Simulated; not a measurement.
All-electron atom: Hs4+ in [Rn] 5f14 6d4. Calculated with a radial shooting solver on a logarithmic mesh with Libxc functionals: Dirac Kohn-Sham, LDA (Slater exchange, Perdew-Wang correlation), spin-unpolarised, spherical densities, point nucleus; open shells fill j = l - 1/2 first.

Normalised radial functions P(r) = r R(r) (large component), r in bohr:

| r | 5d5/2 | 5f7/2 | 6p3/2 |
|---|---|---|---|
| 0.001136 | 0.0001 | 0.0000 | 0.0032 |
| 0.001539 | 0.0001 | 0.0000 | 0.0055 |
| 0.002069 | 0.0003 | 0.0000 | 0.0091 |
| 0.002804 | 0.0007 | 0.0000 | 0.0153 |
| 0.00377 | 0.0015 | 0.0000 | 0.0250 |
| 0.00511 | 0.0034 | 0.0000 | 0.0405 |
| 0.00687 | 0.0076 | 0.0001 | 0.0631 |
| 0.00931 | 0.0168 | 0.0003 | 0.0956 |
| 0.01252 | 0.0353 | 0.0008 | 0.1357 |
| 0.01696 | 0.0729 | 0.0025 | 0.1792 |
| 0.02281 | 0.1397 | 0.0069 | 0.2080 |
| 0.03067 | 0.2492 | 0.0181 | 0.1955 |
| 0.04156 | 0.4062 | 0.0460 | 0.1070 |
| 0.05588 | 0.5627 | 0.1054 | -0.0580 |
| 0.07573 | 0.6135 | 0.2213 | -0.2371 |
| 0.1018 | 0.3988 | 0.3974 | -0.2671 |
| 0.138 | -0.1495 | 0.5996 | -0.0301 |
| 0.1855 | -0.7270 | 0.6849 | 0.3093 |
| 0.2514 | -0.7731 | 0.4694 | 0.3340 |
| 0.338 | 0.0035 | -0.0949 | -0.1277 |
| 0.4581 | 1.0729 | -0.8004 | -0.5524 |
| 0.6159 | 1.4646 | -1.2014 | -0.2657 |
| 0.8347 | 1.0443 | -1.1234 | 0.5317 |
| 1.122 | 0.4510 | -0.7533 | 1.0171 |
| 1.509 | 0.1161 | -0.3751 | 0.8949 |
| 2.045 | 0.0153 | -0.1309 | 0.4632 |
| 2.749 | 0.0010 | -0.0309 | 0.1441 |
| 3.726 | 0.0000 | -0.0039 | 0.0223 |
| 5.01 | 0.0000 | -0.0002 | 0.0016 |

5d5/2: eigenvalue -249.02 eV, 2 radial nodes at r = 0.129, 0.338 bohr, <r> = 0.649 bohr, 90 % of the charge inside 0.938 bohr. 5f7/2: eigenvalue -82.282 eV, 1 radial node at r = 0.324 bohr, <r> = 0.812 bohr, 90 % of the charge inside 1.24 bohr. 6p3/2: eigenvalue -82.207 eV, 4 radial nodes at r = 0.0509, 0.142, 0.316, 0.686 bohr, <r> = 1.34 bohr, 90 % of the charge inside 1.91 bohr.

Cost: the calculation behind this took 0.19 s of wall time on one thread (processor not recorded).
